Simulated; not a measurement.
Program: an electronic-structure code.

input.yaml

```yaml
crystal:
  periodic: [false, false, false]
  atoms:
    - { symbol: B, position_ang: [-0.189076, 0.71438, -0.033024] }
    - { symbol: "N", position_ang: [-0.056956, 0.60842, 1.353427] }
    - { symbol: H, position_ang: [-0.832741, 0.525168, 1.973449] }
    - { symbol: H, position_ang: [0.822425, 0.635901, 1.819067] }
    - { symbol: H, position_ang: [0.816707, 0.825982, -0.671827] }
    - { symbol: C, position_ang: [-1.602725, 0.683638, -0.75163] }
    - { symbol: H, position_ang: [-2.445073, 0.608841, -0.067818] }
    - { symbol: H, position_ang: [-1.745005, 1.575101, -1.359865] }
    - { symbol: H, position_ang: [-1.657083, -0.160232, -1.437723] }
    - { symbol: Si, position_ang: [0.379849, -3.411344, 1.330796] }
    - { symbol: H, position_ang: [-0.415503, -3.000007, 0.159736] }
    - { symbol: H, position_ang: [1.731964, -2.826892, 1.24822] }
    - { symbol: H, position_ang: [0.487099, -4.883954, 1.354834] }
    - { symbol: H, position_ang: [-0.280883, -2.953803, 2.56846] }
basis:
  gaussian: { orbitals: "6-31G*" }
hamiltonian:
  xc: hf
neb:
  order_check: false
  images: 4
  f_tol: 0.05
  max_iterations: 8
  climbing: false
  final_atoms:
    - { symbol: B, position_ang: [-0.189076, 0.71438, -0.033024] }
    - { symbol: "N", position_ang: [-0.056956, 0.60842, 1.353427] }
    - { symbol: H, position_ang: [-0.832741, 0.525168, 1.973449] }
    - { symbol: H, position_ang: [0.822425, 0.635901, 1.819067] }
    - { symbol: H, position_ang: [0.816707, 0.825982, -0.671827] }
    - { symbol: C, position_ang: [-1.602725, 0.683638, -0.75163] }
    - { symbol: H, position_ang: [-2.445073, 0.608841, -0.067818] }
    - { symbol: H, position_ang: [-1.745005, 1.575101, -1.359865] }
    - { symbol: H, position_ang: [-1.657083, -0.160232, -1.437723] }
    - { symbol: Si, position_ang: [0.379849, -3.411344, 1.330796] }
    - { symbol: H, position_ang: [-0.415503, -3.000007, 0.159736] }
    - { symbol: H, position_ang: [1.731964, -2.826892, 1.24822] }
    - { symbol: H, position_ang: [0.487099, -4.883954, 1.354834] }
    - { symbol: H, position_ang: [-0.280883, -2.953803, 2.56846] }
  initial_path: idpp
```

Run as:

```bash
$ dft run input.yaml --threads 1 --pin off --max-ram 2048MiB --backend cpu --events-out ev --progress --plain --runs-dir out
```

Problem. What happens when this is run?

Solution. The program refused the input.

```
Error: invalid value for `neb.final_atoms`: is identical to crystal.atoms — the two endpoints must differ for a path to exist
```

The run behind this (14 atoms in its input) lasted 0.02 s of wall time on one thread of Arm Neoverse V2. The host was shared, so the time is rough. The program was a development build.
